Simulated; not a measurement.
Values are calculated unless marked as measured or tabulated.
Neutral meitnerium, 109 electrons, occupied as [Rn] 5f14 6d5 7s2 6f2 (a chosen configuration; the ground configuration is not known).

Code: a radial shooting solver on a logarithmic mesh with Libxc functionals. Model: Dirac Kohn-Sham, BP86, spin-unpolarised, spherical densities, point nucleus; open shells fill j = l - 1/2 first.

Energy parts (Ry):
| part | energy |
|---|---|
| total | -88141.7492 |
| kinetic | 124502.4534 |
| electron-nucleus | -242869.4806 |
| Hartree | 31566.4102 |
| exchange-correlation | -1341.1322 |

Orbitals (lengths in bohr, moments of r in powers of bohr; <r^-3> diverges for s and p1/2; r(max) is where P^2 peaks; r(90%) holds 90 % of the orbital's charge):
| orbital | occ. | eigenvalue (Ry) | r(90%) | r(max) | <r^-3> | small-component weight |
|---|---|---|---|---|---|---|
| 1s1/2 | 2 | -13153.85 | 0.0195 | 0.005604 | - | 1.95e-01 |
| 2s1/2 | 2 | -2638.146 | 0.0681 | 0.03629 | - | 4.76e-02 |
| 2p1/2 | 2 | -2553.139 | 0.0578 | 0.02420 | - | 4.77e-02 |
| 2p3/2 | 4 | -1866.650 | 0.0751 | 0.03572 | 66670 | 3.67e-02 |
| 3s1/2 | 2 | -701.2807 | 0.166 | 0.1042 | - | 1.66e-02 |
| 3p1/2 | 2 | -663.5658 | 0.159 | 0.09536 | - | 1.66e-02 |
| 3p3/2 | 4 | -498.5408 | 0.190 | 0.1178 | 17880 | 1.33e-02 |
| 3d3/2 | 4 | -444.8239 | 0.169 | 0.08924 | 3233 | 1.32e-02 |
| 3d5/2 | 6 | -415.8193 | 0.177 | 0.09477 | 2203 | 1.25e-02 |
| 4s1/2 | 2 | -197.5043 | 0.344 | 0.2310 | - | 6.42e-03 |
| 4p1/2 | 2 | -179.9037 | 0.343 | 0.2260 | - | 6.30e-03 |
| 4p3/2 | 4 | -133.4225 | 0.402 | 0.2673 | 5170 | 5.04e-03 |
| 4d3/2 | 4 | -107.5281 | 0.399 | 0.2533 | 909.4 | 4.81e-03 |
| 4d5/2 | 6 | -99.84888 | 0.415 | 0.2641 | 598.2 | 4.55e-03 |
| 4f5/2 | 6 | -65.81085 | 0.399 | 0.2169 | 161.1 | 4.19e-03 |
| 4f7/2 | 8 | -63.57866 | 0.406 | 0.2214 | 146.7 | 4.08e-03 |
| 5s1/2 | 2 | -50.27599 | 0.673 | 0.4625 | - | 2.38e-03 |
| 5p1/2 | 2 | -42.69210 | 0.693 | 0.4689 | - | 2.26e-03 |
| 5p3/2 | 4 | -29.70771 | 0.812 | 0.5476 | 1435 | 1.75e-03 |
| 5d3/2 | 4 | -19.08642 | 0.882 | 0.5690 | 225.1 | 1.51e-03 |
| 5d5/2 | 6 | -17.23171 | 0.920 | 0.5918 | 144.8 | 1.41e-03 |
| 5f5/2 | 6 | -4.91989 | 1.17 | 0.6494 | 27.11 | 9.68e-04 |
| 5f7/2 | 8 | -4.55869 | 1.20 | 0.6627 | 24.14 | 9.27e-04 |
| 6s1/2 | 2 | -9.35054 | 1.41 | 0.9312 | - | 6.67e-04 |
| 6p1/2 | 2 | -6.78433 | 1.53 | 0.9871 | - | 5.70e-04 |
| 6p3/2 | 4 | -4.28877 | 1.89 | 1.187 | 256.7 | 3.84e-04 |
| 6d3/2 | 4 | -1.52425 | 2.60 | 1.457 | 24.16 | 2.12e-04 |
| 6d5/2 | 1 | -1.33280 | 2.78 | 1.543 | 14.59 | 1.86e-04 |
| 6f5/2 | 2 | -0.04659 | 15.3 | 8.986 | 0.01705 | 3.50e-06 |
| 6f7/2 | 0 | -0.04640 | 15.3 | 9.012 | 0.01588 | 3.45e-06 |
| 7s1/2 | 2 | -1.43046 | 3.43 | 2.152 | - | 1.16e-04 |
| 7p1/2 | 0 | -0.87778 | 4.10 | 2.487 | - | 8.16e-05 |
| 7p3/2 | 0 | -0.58376 | 5.13 | 3.066 | 30.34 | 5.43e-05 |
| 7d3/2 | 0 | -0.16786 | 9.76 | 5.498 | 1.331 | 1.52e-05 |
| 7d5/2 | 0 | -0.15728 | 10.2 | 5.967 | 0.8154 | 1.35e-05 |

The highest occupied level is 6f5/2 at -0.634 eV. The configuration is held as typed, so some empty levels lie below it. The density falls to 0.001 e/bohr^3 at r = 4.15 bohr.

Run time: the run behind this took 0.15 s on one thread (processor not recorded).
